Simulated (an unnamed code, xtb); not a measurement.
## Relative energy of two isomers of C5H4BNO

Structure I is `Bc1coc(C#C)n1`, a singlet and structure II is `Bc1ocnc1C#C`, a singlet. Both are isolated molecules in the gas phase, relaxed with B3LYP/def2-SVP; the shapes shown needn't be the lowest conformers.

I (Å):

```yaml
atoms:
  - { symbol: C, position_ang: [-0.5465, 0.0793, 0.5400] }
  - { symbol: C, position_ang: [0.3375, 0.0353, -0.5205] }
  - { symbol: C, position_ang: [-1.4954, -0.9328, -1.1035] }
  - { symbol: C, position_ang: [-2.3478, -1.6232, -2.0056] }
  - { symbol: C, position_ang: [-3.0759, -2.2126, -2.7748] }
  - { symbol: B, position_ang: [-0.3068, 0.7023, 1.9190] }
  - { symbol: N, position_ang: [-1.7191, -0.5598, 0.1150] }
  - { symbol: O, position_ang: [-0.2344, -0.5921, -1.5566] }
  - { symbol: H, position_ang: [0.7592, 1.2219, 2.1437] }
  - { symbol: H, position_ang: [-1.1612, 0.6773, 2.7652] }
  - { symbol: H, position_ang: [1.3542, 0.3965, -0.6585] }
  - { symbol: H, position_ang: [-3.7267, -2.7350, -3.4517] }
```

II (Å):

```xyz
12

C    -0.4681   -0.5916    0.2027
C     0.7676   -1.3127   -1.4329
C    -1.1388   -0.5054   -1.0206
C    -2.4560   -0.0228   -1.2554
C    -3.5790    0.3881   -1.4589
B    -0.8335   -0.2413    1.6349
N    -0.3305   -0.9696   -2.0387
O     0.7734   -1.1243   -0.1148
H    -0.0429   -0.4232    2.5233
H    -1.9228    0.2179    1.8554
H     1.6677   -1.7309   -1.8842
H    -4.5735    0.7518   -1.6397
```

Quicker runs give these differences E(II) − E(I): GFN2-xTB −5.0 kcal/mol; HF/STO-3G −2.8 kcal/mol (at GFN2-xTB geometries); r2SCAN-D4/def2-SVP −6.0 kcal/mol (at GFN2-xTB geometries).

Problem. Estimate E(II) − E(I) at the level CCSD(T)/def2-SVP + ΔMP2/def2-TZVPP.

Solution. Calculated at CCSD(T)/def2-SVP + ΔMP2/def2-TZVPP: E(II) − E(I) = −4.6 kcal/mol, so structure II lies lower.

How the difference moves with the method:

```tsv
level	geometry	E(II) − E(I) (kcal/mol)	departure from the last row (kcal/mol)	job, with rough time for the two
GFN2-xTB	GFN2-xTB	−5.0	−0.3	optimisation
HF/STO-3G	GFN2-xTB	−2.8	+1.8	single point, 0.4 s
r2SCAN-D4/def2-SVP	GFN2-xTB	−6.0	−1.3	single point, 4.7 s
B3LYP/def2-SVP	B3LYP/def2-SVP	−5.1	−0.4	optimisation, 51 s
HF/def2-SVP	B3LYP/def2-SVP	−4.7	−0.1	part of the CCSD(T) run
MP2/def2-SVP	B3LYP/def2-SVP	−5.0	−0.4	part of the CCSD(T) run
CCSD(T)/def2-SVP	B3LYP/def2-SVP	−4.9	−0.3	single point
CCSD(T)/def2-SVP + ΔMP2/def2-TZVPP	B3LYP/def2-SVP	−4.6		single point, 86 s
```

As drawn, both hold the same kinds of bond in the same numbers.

None of the levels shown reverses the order. The largest departure from CCSD(T)/def2-SVP + ΔMP2/def2-TZVPP is that of HF/STO-3G, 1.8 kcal/mol. The last row adds to CCSD(T) the change of the MP2 difference between the two basis sets, here +0.3 kcal/mol.

With thermal terms from frequencies at re-optimised GFN2-xTB minima (ideal gas, soft modes damped towards free rotors, one conformer each, 298.15 K, 1 atm): the zero-point term adds +0.3 kcal/mol; ΔH is −4.4 and ΔG −4.3 kcal/mol.

The correlated steps freeze 8 core orbitals. Programs: unnamed code, xtb 6.7.1; the last row on 2 threads of Arm Neoverse V2 on a shared host.
